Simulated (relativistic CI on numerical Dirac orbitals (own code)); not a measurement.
**Hs106+: computed level list**

Calculated at this level of theory: Dirac-Coulomb-Breit CI, KLI orbitals optimised for each configuration, model QED (radiative potential, 1s self-energy scaled to tabulated hydrogen-like ionisation energies), unscaled Slater integrals (own radial code, finite nucleus).

Configuration list: 1s2, 1s.2s, 1s.2p, 1s.3s, 1s.3p, 1s.3d, 1s.4s, 1s.4p, 1s.4d, 1s.4f, 1s.5s, 1s.5p, 1s.5d, 1s.5f, 1s.5g, 1s.6s, 1s.6p, 1s.6d, 2s2. Levels of other configurations are missing.

```csv
No.,Configuration,Term,J,E (Ry),%,Next component (%),Lifetime (s),jj configuration (%)
1,1s2,1S,0,0.0,100,,,closed (100)
2,1s.2s,3S,1,10376.3,100,,1.26e-15,1s 2s (100)
3,1s.2p,3P°,1,10382.6,67,33 1P°,1.71e-17,1s 2p1/2 (100)
4,1s.2p,3P°,0,10400.1,100,,,1s 2p1/2 (100)
5,1s.2s,1S,0,10407.3,100,,,1s 2s (100)
6,1s.2p,3P°,2,11115.1,100,,7.05e-16,1s 2p3/2 (100)
7,1s.2p,1P°,1,11120.6,67,33 3P°,1.12e-17,1s 2p3/2 (100)
8,1s.3s,3S,1,12534.3,100,,3.58e-16,1s 3s (100)
9,1s.3p,3P°,1,12535.3,67,33 1P°,5.99e-17,1s 3p1/2 (100)
10,1s.3p,3P°,0,12539.7,100,,1.95e-16,1s 3p1/2 (100)
11,1s.3s,1S,0,12542.4,100,,4.14e-16,1s 3s (100)
12,1s.3p,3P°,2,12753.9,100,,4.99e-16,1s 3p3/2 (100)
13,1s.3d,3D,2,12754.2,60,40 1D,8.99e-17,1s 3d3/2 (100)
14,1s.3d,3D,1,12755.1,100,,9.48e-17,1s 3d3/2 (100)
15,1s.3p,1P°,1,12755.7,67,33 3P°,3.51e-17,1s 3p3/2 (100)
16,1s.3d,3D,3,12802.6,100,,1.19e-16,1s 3d5/2 (100)
17,1s.3d,1D,2,12803.1,60,40 3D,1.11e-16,1s 3d5/2 (100)
18,1s.4s,3S,1,13253.5,100,,5.92e-16,1s 4s (100)
19,1s.4p,3P°,1,13253.8,67,33 1P°,1.43e-16,1s 4p1/2 (100)
20,1s.4p,3P°,0,13255.5,100,,3.50e-16,1s 4p1/2 (100)
21,1s.4s,1S,0,13256.7,100,,6.55e-16,1s 4s (100)
22,1s.4p,3P°,2,13344.2,100,,7.99e-16,1s 4p3/2 (100)
23,1s.4d,3D,2,13344.3,60,40 1D,2.01e-16,1s 4d3/2 (100)
24,1s.4d,3D,1,13344.7,100,,2.14e-16,1s 4d3/2 (100)
25,1s.4p,1P°,1,13344.9,67,33 3P°,8.09e-17,1s 4p3/2 (100)
26,1s.4f,3F°,3,13365.0,57,43 1F°,4.91e-16,1s 4f5/2 (100)
27,1s.4d,3D,3,13365.0,100,,2.72e-16,1s 4d5/2 (100)
28,1s.4f,3F°,2,13365.1,100,,4.92e-16,1s 4f5/2 (100)
29,1s.4d,1D,2,13365.2,60,40 3D,2.51e-16,1s 4d5/2 (100)
30,1s.4f,3F°,4,13374.6,100,,5.31e-16,1s 4f7/2 (100)
31,1s.4f,1F°,3,13374.7,57,43 3F°,5.31e-16,1s 4f7/2 (100)
32,1s.5s,3S,1,13572.3,100,,1.01e-15,1s 5s (100)
33,1s.5p,3P°,1,13572.5,67,33 1P°,2.82e-16,1s 5p1/2 (100)
34,1s.5p,3P°,0,13573.3,100,,6.15e-16,1s 5p1/2 (100)
35,1s.5s,1S,0,13573.9,100,,1.09e-15,1s 5s (100)
36,1s.5p,3P°,2,13617.8,100,,1.31e-15,1s 5p3/2 (100)
37,1s.5d,3D,2,13617.9,60,40 1D,3.81e-16,1s 5d3/2 (100)
38,1s.5d,3D,1,13618.1,100,,4.07e-16,1s 5d3/2 (100)
39,1s.5p,1P°,1,13618.2,67,33 3P°,1.56e-16,1s 5p3/2 (100)
40,1s.5f,3F°,3,13628.5,57,43 1F°,9.28e-16,1s 5f5/2 (100)
41,1s.5d,3D,3,13628.5,100,,5.20e-16,1s 5d5/2 (100)
42,1s.5f,3F°,2,13628.6,100,,9.29e-16,1s 5f5/2 (100)
43,1s.5d,1D,2,13628.6,60,40 3D,4.75e-16,1s 5d5/2 (100)
44,1s.5g,3G,4,13633.4,55,45 1G,1.68e-15,1s 5g7/2 (100)
45,1s.5f,3F°,4,13633.4,100,,1.01e-15,1s 5f7/2 (100)
```

Energies count from the lowest computed level; ° marks odd parity; lifetimes are radiative, by E1, M1, E2, M2 decay to levels of this space only; some are left blank where a channel outside the calculation adds to the decay or the decay crosses a small, uncertain gap. Filled j subshells are mostly left out of the jj labels.

The mean weight of the leading LS term, summed over parents, in these 45 levels is 85 %, and that of the leading jj configuration (from the same eigenvectors) 100 %, so jj coupling describes them better and the LS labels are nominal.

At this charge energies of transitions that change n are usually good to better than 1 %, and those within a shell (Δn = 0) to a few per cent.

LS names give the leading component of a level, which can be under half, so a name can repeat, a term be missing and a line seem to break the LS rules.

Run time: a run of the calculation behind this needed 4 s of wall time on one thread (processor not recorded).
